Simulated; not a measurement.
Values are calculated unless marked as measured or tabulated.
All-electron atom: neutral tellurium in [Kr] 4d10 5s2 5p4. Level of theory: scalar-relativistic Kohn-Sham, exchange-only LDA, spin-polarised, spherical densities, finite nucleus; open shells are filled with parallel spins first (spin-orbit coupling, left out, can overturn this in heavy ions); Fermi nuclear charge, rms radius 4.7423 fm (a radial shooting solver on a logarithmic mesh with Libxc functionals).

X-ray form factor f0, the Fourier transform of the density (f0(0) = 52):

sin(theta)/lambda (1/angstrom)  f0 (electrons)
0.05                                    50.896
0.1                                     48.160
0.15                                    44.847
0.2                                     41.629
0.25                                    38.708
0.3                                     36.064
0.4                                     31.401
0.5                                     27.455
0.6                                     24.243
0.8                                     19.796
1                                       16.970
1.25                                    14.200
1.5                                     11.703
2                                        7.916

Timing: the calculation behind this took 0.26 s of wall time on one thread (processor not recorded).
